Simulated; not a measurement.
Values are calculated unless marked as measured or tabulated.
All-electron atom: Es III in [Rn] 5f11. Level of theory: scalar-relativistic Kohn-Sham, PBE, spin-unpolarised, spherical densities, finite nucleus; Fermi nuclear charge, rms radius 5.85 fm (estimated from 0.836 A^(1/3) + 0.57 fm) (a radial shooting solver on a logarithmic mesh with Libxc functionals). Some entries of the table are withheld. Estimate them.

orbital  occ.  eigenvalue (eV)  <r> (bohr)  r(max) (bohr)
1s          2        -139001.8     0.01220       0.007065
2s          2        -26762.38     0.05115        0.04297
2p          6        -21617.40     0.04873        0.03756
3s          2        -6922.714      0.1322         0.1223
3p          6        -5518.130      0.1382         0.1269
3d         10              (1)      0.1262         0.1042
4s          2        -1846.586      0.2841         0.2713
4p          6        -1389.084      0.3093         0.2936
4d         10        -975.7701      0.3197         0.2960
4f         14        -555.1036      0.3100         0.2536
5s          2        -432.7871      0.5780         0.5532
5p          6        -286.6163         (2)         0.6188
5d         10              (3)      0.7580         0.6906
6s          2         -72.5129       1.277          1.164
6p          6         -39.0602       1.620          1.419
5f         11         -19.0378       1.143         0.8470

Answer. 
(1) 3d eigenvalue (eV): -4433.056
(2) 5p <r> (bohr): 0.6550
(3) 5d eigenvalue (eV): -145.9816

The run behind this took 0.24 s of wall time on one thread (processor not recorded).
